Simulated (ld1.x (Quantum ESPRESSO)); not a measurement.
# PBE PAW dataset for Bk (Z = 97), scalar-relativistic all-electron reference.

The input file (ld1.x (Quantum ESPRESSO) 7.5):

```
&input
   title='Bk', zed=97., rel=1, dft='PBE', iswitch=3,
   config='[Rn] 5f9 6d0 7s1 7p0',
   nld=4, rlderiv=3.50, eminld=-6.0, emaxld=5.0, deld=0.02
 /
 &inputp
   pseudotype=3, lpaw=.true., tm=.true., lloc=-2, rcloc=1.60,
   nlcc=.true., new_core_ps=.true., rcore=1.20,
   which_augfun='BESSEL', rmatch_augfun=0.70,
   file_pseudopw='Bk.UPF', file_wfcaegen='ae.wfc', file_wfcncgen='nc.wfc', file_beta='beta', file_chi='chi', file_wfcusgen='us.wfc'
 /
8
6S  1  0   2.00   0.00  1.70  1.90  0.0
7S  2  0   1.00   0.00  1.70  1.90  0.0
6P  2  1   6.00   0.00  2.20  2.85  0.0
7P  3  1   0.00   0.00  2.20  2.85  0.0
6D  3  2   0.00   0.00  2.95  3.20  0.0
6D  3  2   0.00   2.65  2.95  3.20  0.0
5F  4  3   9.00   0.00  0.85  1.20  0.0
5F  4  3   0.00  -0.20  0.85  1.20  0.0
 &test
   configts(1)='5f9 6s2 6p6 6d0 7s1 7p0'
 /
```

Command:

```bash
ld1.x < Bk.in > Bk.out
```

The program printed (shortened: banner, matrices, multipoles, cross overlaps and the repeated all-electron block are left out):

```
Program LD1 v.7.5
     --------------------------- All-electron run ----------------------------

     Bk
     scalar relativistic calculation

     atomic number is 97.00
     dft =PBE   lsd =0 sic =0 latt =0  beta=0.20 tr2=1.0E-14
     Exchange-correlation= PBE
                           (   1   4   3   4   0   0   0)
     mesh =1295 r(mesh) =  99.51307 a.u. xmin = -7.00 dx = 0.01250
     1 Ry =  13.60569312 eV, c = 137.03599908

     n l     nl                  e(Ry)          e(Ha)          e(eV)
     1 0     1S 1( 2.00)     -9729.6466     -4864.8233   -132378.5853
     2 0     2S 1( 2.00)     -1857.2961      -928.6481    -25269.8011
     2 1     2P 1( 6.00)     -1510.0599      -755.0299    -20545.4111
     3 0     3S 1( 2.00)      -477.1057      -238.5529     -6491.3543
     3 1     3P 1( 6.00)      -382.0187      -191.0093     -5197.6287
     4 0     4S 1( 2.00)      -125.5785       -62.7893     -1708.5826
     4 1     4P 1( 6.00)       -94.6231       -47.3115     -1287.4125
     3 2     3D 1(10.00)      -306.7852      -153.3926     -4174.0251
     5 0     5S 1( 2.00)       -28.8246       -14.4123      -392.1786
     5 1     5P 1( 6.00)       -19.0235        -9.5118      -258.8280
     4 2     4D 1(10.00)       -65.9919       -32.9959      -897.8649
     6 0     6S 1( 2.00)        -4.4850        -2.2425       -61.0222
     5 2     5D 1(10.00)        -9.3988        -4.6994      -127.8771
     4 3     4F 1(14.00)       -36.4894       -18.2447      -496.4629
     6 1     6P 1( 6.00)        -2.2264        -1.1132       -30.2923
     5 3     5F 1( 9.00)        -0.7417        -0.3708       -10.0907
     6 2     6D 1( 0.00)        -0.4810        -0.2405        -6.5442
     7 0     7S 1( 1.00)        -0.6795        -0.3398        -9.2455
     7 1     7P 1( 0.00)        -0.3755        -0.1877        -5.1085

     final scf error:  7.5E-15 reached in  37 iterations

     Etot =  -64154.417827 Ry,  -32077.208914 Ha, -872865.321441 eV

     Ekin =   77494.711496 Ry,   38747.355748 Ha, 1054369.263272 eV
     Encl = -164251.569947 Ry,  -82125.784974 Ha,-2234756.455670 eV
     Eh   =   23642.567320 Ry,   11821.283660 Ha,  321673.515594 eV
     Exc  =   -1040.126696 Ry,    -520.063348 Ha,  -14151.644638 eV

     normalization and overlap integrals

     s(1S/1S) =  1.000000  <r> =   0.0126  <r2> =    0.0002  r(max) =   0.0074
     s(2S/2S) =  1.000000  <r> =   0.0528  <r2> =    0.0033  r(max) =   0.0445
     s(2P/2P) =  1.000000  <r> =   0.0500  <r2> =    0.0031  r(max) =   0.0388
     s(3S/3S) =  1.000000  <r> =   0.1363  <r2> =    0.0213  r(max) =   0.1256
     s(3P/3P) =  1.000000  <r> =   0.1419  <r2> =    0.0234  r(max) =   0.1304
     s(4S/4S) =  1.000000  <r> =   0.2935  <r2> =    0.0972  r(max) =   0.2795
     s(4P/4P) =  1.000000  <r> =   0.3188  <r2> =    0.1153  r(max) =   0.3013
     s(3D/3D) =  1.000000  <r> =   0.1295  <r2> =    0.0196  r(max) =   0.1068
     s(5S/5S) =  1.000000  <r> =   0.6007  <r2> =    0.4032  r(max) =   0.5771
     s(5P/5P) =  1.000000  <r> =   0.6797  <r2> =    0.5184  r(max) =   0.6378
     s(4D/4D) =  1.000000  <r> =   0.3298  <r2> =    0.1250  r(max) =   0.3051
     s(6S/6S) =  1.000000  <r> =   1.3280  <r2> =    1.9723  r(max) =   1.2066
     s(5D/5D) =  1.000000  <r> =   0.7894  <r2> =    0.7076  r(max) =   0.7138
     s(4F/4F) =  1.000000  <r> =   0.3214  <r2> =    0.1203  r(max) =   0.2626
     s(6P/6P) =  1.000000  <r> =   1.6814  <r2> =    3.1916  r(max) =   1.4737
     s(5F/5F) =  1.000000  <r> =   1.2371  <r2> =    1.9244  r(max) =   0.8939
     s(6D/6D) =  1.000000  <r> =   3.0459  <r2> =   11.0261  r(max) =   2.2825
     s(7S/7S) =  1.000000  <r> =   3.6249  <r2> =   14.7637  r(max) =   3.1591
     s(7P/7P) =  1.000000  <r> =   5.0456  <r2> =   28.5752  r(max) =   4.4273

     ------------------------ End of All-electron run ------------------------

     --------------------- Generating PAW atomic setup --------------------

      Generating local potential from pseudized AE potential:
      Matching radius rcloc =   1.6000
      Enforcing V''(0)=0 (lloc=-2)

      Local pseudo, rcloc= 1.608 Estimated cut-off energy=    12.43 Ry

      Computing core charge for nlcc:

       r > 1.21 : true rho core
      Core charge pseudized with two Bessel functions
      Integrated core pseudo-charge :  19.69
      Wfc-us  6S rcutus= 1.916  Estimated cut-off energy=    14.74 Ry
      Wfc-us  7S rcutus= 1.916  Estimated cut-off energy=    28.50 Ry
      Wfc-us  6P rcutus= 2.858  Estimated cut-off energy=    10.64 Ry
      Wfc-us  7P rcutus= 2.858  Estimated cut-off energy=    19.89 Ry
      Wfc-us  6D rcutus= 3.239  Estimated cut-off energy=    10.92 Ry
      Wfc-us  6D rcutus= 3.239  Estimated cut-off energy=    11.27 Ry
      Wfc-us  5F rcutus= 1.192  Estimated cut-off energy=   109.79 Ry
      Wfc-us  5F rcutus= 1.192  Estimated cut-off energy=   111.53 Ry

     Required augmentation: BESSEL   radius:    0.700000
     Suggested rho cutoff for augmentation: 311.14 Ry

     Estimated PAW energy =-1226.058768 Ryd

     ------------------- End of pseudopotential generation -------------------

     Computing logarithmic derivative in   3.51331
     Computing logarithmic derivative in   3.51331
     Computing the partial wave expansion
     R is outside the sphere for l=    0 j= 0.00
     R is outside the sphere for l=    0 j= 0.00
     R is outside the sphere for l=    1 j= 0.00
     R is outside the sphere for l=    1 j= 0.00
     R is outside the sphere for l=    2 j= 0.00
     R is outside the sphere for l=    2 j= 0.00
     R is outside the sphere for l=    3 j= 0.00
     R is outside the sphere for l=    3 j= 0.00

     ---------------------- Testing the pseudopotential ----------------------

     Bk
     scalar relativistic calculation

     atomic number is 97.00   valence charge is 19.00
     dft = SLA  PW   PBX  PBC   lsd =0 sic =0 latt =0  beta=0.20 tr2=1.0E-14
     mesh =1295 r(mesh) =  99.51307 xmin = -7.00 dx = 0.01250

     n l     nl             e AE (Ry)        e PS (Ry)    De AE-PS (Ry)
     4 3     5F   1( 9.00)       -0.74165       -0.74165       -0.00000
     1 0     6S   1( 2.00)       -4.48505       -4.48502       -0.00003
     2 1     6P   1( 6.00)       -2.22645       -2.22644       -0.00000
     3 2     6D   1( 0.00)       -0.48099       -0.48099       -0.00000
     2 0     7S   1( 1.00)       -0.67954       -0.67952       -0.00001
     3 1     7P   1( 0.00)       -0.37547       -0.37546       -0.00001

     eps = 4.1E-15  iter = 11

     Etot =  -64154.417827 Ry,  -32077.208914 Ha, -872865.321441 eV
     Etotps = -1226.058756 Ry,    -613.029378 Ha,  -16681.379179 eV

     Ekin =     451.042510 Ry,     225.521255 Ha,    6136.745973 eV
     Encl =    -834.329809 Ry,    -417.164904 Ha,  -11351.635341 eV
     Ehrt =     197.355191 Ry,      98.677595 Ha,    2685.154164 eV
     Ecxc =   -1040.126648 Ry,    -520.063324 Ha,  -14151.643976 eV
     (Ecc =     -52.021569 Ry,     -26.010784 Ha,    -707.789500 eV)

     ---------------------- End of pseudopotential test ----------------------
```

The ghost test of this file was not conclusive. Its overlap operator is not positive definite in a basis up to 400 Ry (lowest eigenvalue p -0.09), so the file is unfit for use: the generalised eigenproblem breaks down once the basis is large enough, and its test numbers describe a broken file.

Generation and configuration tests took about 5.9 s on one core of a shared server CPU.

Transferability test of the new file with ld1.x, input:

```
&input
   title='Bk', zed=97., rel=1, dft='PBE', iswitch=2,
   config='[Rn] 5f9 6d0 7s1 7p0'
 /
 &test
   file_pseudo='Bk.UPF', nconf=8,
   configts(1)='5f9 6s2 6p6 6d0 7s1 7p0',
   configts(2)='5f9 6s2 6p6 6d0 7s2 7p0',
   configts(3)='5f9 6s2 6p6 6d0 7s0 7p0',
   configts(4)='5f8 6s2 6p6 6d0 7s0 7p0',
   configts(5)='5f8 6s2 6p6 6d1 7s2 7p0',
   configts(6)='5f9 6s2 6p5 6d0 7s2 7p0',
   configts(7)='5f9 6s2 6p6 6d0 7s0 7p2',
   configts(8)='5f9 6s2 6p6 6d1 7s1 7p0'
 /
```

```bash
ld1.x < Bk.test.in > Bk.test.out
```

Pseudopotential blocks of its output, shortened (energy terms left out):

```
     ---------------------- Testing the pseudopotential ----------------------

     n l     nl             e AE (Ry)        e PS (Ry)    De AE-PS (Ry)
     4 3     5F   1( 9.00)       -0.74165       -0.74165       -0.00000
     1 0     6S   1( 2.00)       -4.48505       -4.48502       -0.00003
     2 1     6P   1( 6.00)       -2.22645       -2.22644       -0.00000
     3 2     6D   1( 0.00)       -0.48099       -0.48099       -0.00000
     2 0     7S   1( 1.00)       -0.67954       -0.67952       -0.00001
     3 1     7P   1( 0.00)       -0.37547       -0.37546       -0.00001

     eps = 4.1E-15  iter = 11

     Etot =  -64154.417827 Ry,  -32077.208914 Ha, -872865.321440 eV
     Etotps = -1226.058756 Ry,    -613.029378 Ha,  -16681.379179 eV

     ---------------------- End of pseudopotential test ----------------------

          ---------------------- Testing the pseudopotential ----------------------

     n l     nl             e AE (Ry)        e PS (Ry)    De AE-PS (Ry)
     4 3     5F   1( 9.00)       -0.26286       -0.26671        0.00385
     1 0     6S   1( 2.00)       -4.00242       -4.00180       -0.00062
     2 1     6P   1( 6.00)       -1.74446       -1.74726        0.00280
     3 2     6D   1( 0.00)       -0.06589       -0.06641        0.00052
     2 0     7S   1( 2.00)       -0.28940       -0.28922       -0.00018
     3 1     7P   1( 0.00)       -0.06556       -0.06495       -0.00061

     eps = 2.5E-15  iter = 19

     Etot =  -64154.897340 Ry,  -32077.448670 Ha, -872871.845541 eV
     Etotps = -1226.538612 Ry,    -613.269306 Ha,  -16687.907961 eV
     dEtot_ae =      -0.479513 Ry
     dEtot_ps =      -0.479857 Ry,   Delta E=       0.000344 Ry

     ---------------------- End of pseudopotential test ----------------------
```

The test run then stopped with an error in new_paw_hamiltonian: “negative rho”.
